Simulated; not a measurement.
PBE against PBE0 for Br3Ge, multiplicity 2. Each level is taken at its own relaxed geometries (where no basis is named, def2-TZVP; DFT functionals carry a dispersion term only where D3 is named).

The structure compared is the lowest at PBE0 among those that both levels reach and that pass the checks made (modes over 15 cm⁻¹, clear bonding, no singlet with degenerate open orbitals and, where defined, T1 under 0.022 for singlets or 0.03 for open shells and <S²> within 0.1 of the pure value). Its geometry at PBE0:

```xyz
4

Br     2.0615    -0.7156    -0.1625
Ge    -0.0093    -0.0015     0.5812
Br    -1.6461    -1.4243    -0.2236
Br    -0.4061     2.1413    -0.1950
```
Charge 0, spin multiplicity 2.

```json
[
 {"quantity": "mean Br–Ge bond (Å)", "PBE": "2.347", "PBE0": "2.313", "PBE − PBE0": "+0.034"},
 {"quantity": "highest mode (cm⁻¹)", "PBE": "291", "PBE0": "313", "PBE − PBE0": "-22"},
 {"quantity": "harmonic zero-point energy (kcal/mol)", "PBE": "1.53", "PBE0": "1.66", "PBE − PBE0": "-0.12"}
]
```

The ab initio and DFT runs are unrestricted. Only some starts were tried; other isomers or loose complexes may lie lower. Modes are matched by rank, not by symmetry. 

PBE0 is itself an approximate functional, so these are differences between two approximations. Differences are taken before rounding.
Like structures have the same bonds, angles within 12° and torsions within 30°; open shells and d-metal species must also agree within 0.045 Å and 12 % in the top mode, and such a diatomic may not be both longer by over 0.015 Å and stiffer by over 3 % at one level, to screen out the grossest mismatches of electronic state.
Bonds are judged by distance (1.2 times the sum of covalent radii, 1.32 for bridging hydrogen, 1.5 where pieces are held stiffly; atoms across a flat four-ring of two O, N, S or halogen bridges, and doubly bridged s-block atoms, are not joined).
